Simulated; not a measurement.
Reactions of `C[O][SnH2][F]`.

Calculated with an electronic-structure code (gas phase, PBE0-D4/def2-TZVP geometries, no zero-point term in ΔE). CBS: MP2 limit from def2 TZ/QZ plus the TZ coupled-cluster correction, frozen cores. This one scheme is used for every species, atoms too. DFT in def2-TZVPP. Open shells (•) are unrestricted, without spin–orbit coupling. Spin–orbit coupling would lower the free atoms: a little for C, F, O; strongly for Sn. Elements past krypton have def2 core potentials. For As, Br, Ge, Se, Sn outer-core shells are correlated without core-valence functions, so the limit isn't a true one: a few kJ/mol of doubt a bond, and 10 to 20 or more in all where bonds break to atoms. Scalar relativity is left out up to krypton. Each species was taken in one conformer, which may not be the lowest.

```tsv
reaction	r2SCAN-D4 (eV)	CCSD(T)/CBS(def2) (eV)
`C[O][SnH2][F]` + `C[Se][Ge]([CH3])([F])[Cl]` → `C[O][SnH2][Se]C` + `[CH3][Ge]([F])([F])[Cl]`	-0.26	-0.28
`C[O][SnH2][F]` + `COC(C)C` → `[CH3][SnH2][F]` + `COC(C)OC`	0.34	0.40
`C[O][SnH2][F]` + `CN[SiH2][SiH2]N` → `C[NH][SnH2][O]C` + `N[SiH2][SiH2]F`	-0.09	-0.18
`C[O][SnH2][F]` + `[F][Ge]([F])([Br])[Br]` → `C[O][SnH2][Br]` + `[F][Ge]([F])([F])[Br]`	-0.31	-0.34
`C[O][SnH2][F]` → C• + F• + 5 H• + O• + Sn•	30.56	30.85
`C[O][SnH2][F]` + H₂S → `[F][SnH2][SH]` + CH₃OH	-0.42	-0.39
`C[O][SnH2][F]` + `CO[Si](O)(Cl)Cl` → `C[O][SnH2][OH]` + `CO[Si](F)(Cl)Cl`	0.13	0.08
`C[O][SnH2][F]` → `[CH2]` (triplet) + `[OH][SnH2][F]`	3.69	3.90
`C[O][SnH2][F]` + `[AsH3]` → `[F][SnH2][AsH2]` + CH₃OH	-0.34	-0.34
`C[O][SnH2][F]` + `[NH2][AlH2]` → `[NH2][SnH2][F]` + `C[O][AlH2]`	-0.19	-0.19
```

Largest T1 diagnostic: 0.014, for `[OH][SnH2][F]`.

Wall times of runs on species here (3 to 16 atoms): PBE0-D4/def2-TZVPP single point (26 runs), 0.25 to 12 s each on 2 to 4 threads, plus one NVIDIA H100 GPU for 6 of the runs; PBE0-D4/def2-TZVP vibrational analysis (19 runs), 1.9 s to 5.2 min each on 2 to 4 threads, plus one NVIDIA H100 GPU for one of the runs. They ran on various AMD EPYC, Arm Neoverse and Intel Xeon processors (where recorded). Some hosts and some GPUs were shared, and the program was a development build.
